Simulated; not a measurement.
The numbers below are computed, except where a source is named.
Minus the highest occupied eigenvalue as an estimate of the ionisation energy, Pa to Pa19+. The LB94 potential has the -1/r tail that LDA and GGA lack but no energy functional. Code: a radial shooting solver on a logarithmic mesh with Libxc functionals. Model: non-relativistic Kohn-Sham, LB94 model potential, spin-polarised, spherical densities, point nucleus; open shells are filled with parallel spins first (spin-orbit coupling, left out, can overturn this in heavy ions); relativity is left out, which matters for an element this heavy.

| species | configuration | HOMO | -e(HOMO) (eV) | <r> (bohr) | IE, NIST (eV) | kind |
|---|---|---|---|---|---|---|
| Pa | [Rn] 5f2 6d1 7s2 | 7s down | 5.789 | 4.52 | 5.9 | semi-emp. |
| Pa+ | [Rn] 5f2 7s2 | 7s down | 11.843 | 4.02 | 11.9 | semi-emp. |
| Pa2+ | [Rn] 5f2 6d1 | 6d up | 20.497 | 2.63 | 18.6 | semi-emp. |
| Pa3+ | [Rn] 5f2 | 5f up | 37.952 | 1.31 | 30.9 | semi-emp. |
| Pa4+ | [Rn] 5f1 | 5f up | 53.062 | 1.24 | 44.3 | theory |
| Pa5+ | [Rn] | 6p | 75.362 | 1.77 | 72 | theory |
| Pa6+ | [Hg] 6p5 | 6p down | 88.128 | 1.72 | 85 | theory |
| Pa7+ | [Hg] 6p4 | 6p down | 101.41 | 1.68 | 99 | theory |
| Pa8+ | [Hg] 6p3 | 6p up | 115.50 | 1.67 | 111 | theory |
| Pa9+ | [Hg] 6p2 | 6p up | 129.40 | 1.63 | 137 | theory |
| Pa10+ | [Hg] 6p1 | 6p up | 143.75 | 1.60 | 153 | theory |
| Pa11+ | [Hg] | 6s | 176.66 | 1.47 | 187 | theory |
| Pa12+ | [Xe] 4f14 5d10 6s1 | 6s up | 192.72 | 1.45 | 203 | theory |
| Pa13+ | [Xe] 4f14 5d10 | 5d | 299.00 | 0.871 | 292 | theory |
| Pa14+ | [Xe] 4f14 5d9 | 5d down | 324.35 | 0.860 | 316 | theory |
| Pa15+ | [Xe] 4f14 5d8 | 5d down | 350.20 | 0.849 | 342 | theory |
| Pa16+ | [Xe] 4f14 5d7 | 5d down | 376.54 | 0.838 | 369 | theory |
| Pa17+ | [Xe] 4f14 5d6 | 5d down | 403.41 | 0.828 | 395 | theory |
| Pa18+ | [Xe] 4f14 5d5 | 5d up | 433.22 | 0.822 | 423 | theory |
| Pa19+ | [Xe] 4f14 5d4 | 5d up | 460.90 | 0.813 | 460 | theory |

Reference values: NIST Atomic Spectra Database (exp. = measured, semi-emp. = semi-empirical, theory = theoretical value adopted there). Relativity is left out here, which matters for elements this heavy. Open shells are spherical and high-spin; term and fine-structure splittings are not resolved. For the highly charged ions the gap to NIST does not measure LB94 alone. Relativity, which these runs lack, binds the s electron of Pa12+ more strongly by about 0.77 eV (Dirac minus Schroedinger energy of a one-electron ion with the same level; inner penetration adds to it), while NIST minus -e(HOMO) is 10.284 eV. Steps in the NIST column where removal passes from j = l + 1/2 to j = l - 1/2 have no counterpart in these runs.

Cost: 20 timed runs behind this took 0.22 to 3.6 s of wall time each (median 0.25 s), on one thread (processor not recorded).
